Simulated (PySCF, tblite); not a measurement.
Isomers of C7H8O4, one GFN2-xTB conformer each. Single-point energies are computed at PBE0/pcSseg-1 (PySCF, gas phase, no added dispersion term), electronic only.

**Question.** Rank them by PBE0/pcSseg-1 energy, lowest first (kJ/mol).
A. `[O:1]=[CH:2][O:3][C@@H:4]1[CH2:5][C:6](=[O:7])[CH2:8][CH2:9][C:10]1=[O:11]` with O1–C2–O3–C4 5°, C2–O3–C4–C5 -160°, O3–C4–C5–C6 -173°, C4–C5–C6–O7 -131°, C5–C6–C8–C9 -51°, C6–C8–C9–C10 53°
B. `[CH2:1]=[CH:2][C@@H:3]1[O:4][C:5](=[O:6])[C:7](=[O:8])[O:9][C@@H:10]1[CH3:11]` with C1–C2–C3–O4 12°, C2–C3–O4–C5 -78°, C3–O4–C5–O6 -179°, O4–C5–C7–O8 150°, C5–C7–O9–C10 8°

**Answer.** A (0.0), B (72.3).

As drawn, the higher has a C=C bond outside aromatic rings, which the lower lacks. GFN2-xTB itself gives, in the same order: 0.0, 45.0. Both levels put the same isomer lowest.

**Question.** Which frontier levels, dipoles and rotational constants go with these structures?

**Answer.** 
| SMILES | HOMO (eV, PBE0/pcSseg-1) | LUMO (eV) | dipole (D) | A, B, C (MHz) |
| --- | --- | --- | --- | --- |
| O=CO[C@@H]1CC(=O)CCC1=O | -7.81 | -1.38 | 1.76 | 2066, 790.2, 647.2 |
| C=C[C@@H]1OC(=O)C(=O)O[C@@H]1C | -8.05 | -1.79 | 6.44 | 1572, 1071, 949.6 |

**Question.** What happens when harmonic zero-point energies from GFN2-xTB frequencies are added?

**Answer.** 
```
                        SMILES  ZPE (kJ/mol)  electronic (kJ/mol)  with ZPE (kJ/mol)
       O=CO[C@@H]1CC(=O)CCC1=O         371.4                  0.0                0.0
C=C[C@@H]1OC(=O)C(=O)O[C@@H]1C         369.6                 72.3               70.5
```

The zero-point energies span 1.8 kJ/mol. The order is unchanged.

Cost: of two of the runs behind this (PBE0/pcSseg-1 NMR shielding; inputs of 19 atoms), the shorter took 46 s of wall time and the longer 82 s, on one thread (processor not recorded).
